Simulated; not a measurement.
Species: Ra I. Configuration: [Rn] 7s2 (the NIST ground configuration).

All-electron calculation, non-relativistic Kohn-Sham, LDA (Slater exchange, Perdew-Wang correlation), spin-polarised, spherical densities, point nucleus; relativity is left out, which matters for an element this heavy. Program: a radial shooting solver on a logarithmic mesh with Libxc functionals.

Energy parts (hartree):
part                       energy
total                 -23088.6521
kinetic                23081.8677
electron-nucleus      -54820.4547
Hartree                 9045.5665
exchange-correlation    -395.6317

Orbitals (lengths in bohr, moments of r in powers of bohr):
| orbital | occ. | eigenvalue (hartree) | <r^4> |
|---|---|---|---|
| 1s | 2 | -3362.737 | 3.929e-07 |
| 2s | 2 | -577.1012 | 0.00006198 |
| 2p | 6 | -557.5132 | 0.00003850 |
| 3s | 2 | -142.6323 | 0.002027 |
| 3p | 6 | -133.1231 | 0.001766 |
| 3d | 10 | -115.3063 | 0.001140 |
| 4s | 2 | -34.52541 | 0.04099 |
| 4p | 6 | -30.22099 | 0.04269 |
| 4d | 10 | -22.20791 | 0.04595 |
| 4f | 14 | -11.18085 | 0.05243 |
| 5s | 2 | -7.13887 | 0.7966 |
| 5p | 6 | -5.54694 | 1.002 |
| 5d | 10 | -2.81959 | 1.866 |
| 6s | 2 | -1.05119 | 22.46 |
| 6p | 6 | -0.63454 | 40.64 |
| 7s | 2 | -0.11379 | 1340 |

The highest occupied level is 7s at -3.096 eV. Virial ratio -V/T = 2.00029.

Run time: the calculation behind this needed 0.27 s on one thread (processor not recorded).
